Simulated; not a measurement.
Input (RPA@PBE/def2-TZVPP):

Input:
```yaml
crystal:
  periodic: [false, false, false]
  atoms:
    - {symbol: Au, position_ang: [0.04597234, 0.01909712, 0.03720549]}
    - {symbol: Cl, position_ang: [-0.31724161, 1.56534713, -1.58194313]}
    - {symbol: O, position_ang: [0.13658963, -2.37897596, 2.01246298]}
    - {symbol: C, position_ang: [0.11142928, -1.51462772, 1.30901599]}
basis:
  gaussian:
    orbitals: def2-TZVPP
hamiltonian:
  xc: pbe
total_charge: 1
magnetization: {spin_polarized: true, initial_magnetization: 1}
correlation: {method: rpa, electrons: outside_noble_gas}
```

Output:

```
WARN dft: RAYON_NUM_THREADS=1 ignored (pool sized by the plan → 1); use --threads N
Functional definition: PBE
integrals: 0.21 GiB planned
1056 factors; integrals over basis functions are off by at most 1.1e-3 eV
mean field: 0.58 GiB planned
mean field evaluation 1: about -19278.6784 eV, gradient 4.6e1 eV
mean field evaluation 2: about -19278.6776 eV, gradient 4.6e1 eV
mean field evaluation 4: about -19281.9003 eV, gradient 3.3e1 eV
mean field evaluation 8: about -19286.2888 eV, gradient 2.3e0 eV
mean field evaluation 16: about -19286.3133 eV, gradient 5.8e-3 eV
mean field evaluation 32: about -19281.0467 eV, gradient 2.4e1 eV
mean field evaluation 64: about -19286.3127 eV, gradient 3.2e-1 eV
mean field evaluation 96: about -19286.2894 eV, gradient 1.1e-1 eV
mean field evaluation 128: about -19286.2561 eV, gradient 2.2e-4 eV
mean field -19286.31330034 eV, -708.7589410547 hartree, gradient 3.0e-8 eV, S^2 0.752236; 10 other end points of the search recorded, 0 dependent functions left out
11 core orbitals not correlated
reference -19231.43223938 eV, -706.7420992641 hartree; 14, 13 occupied and 135, 136 virtual orbitals, 1056 factors
Total energy: -19268.25565138 eV, -708.0953346955 hartree
```
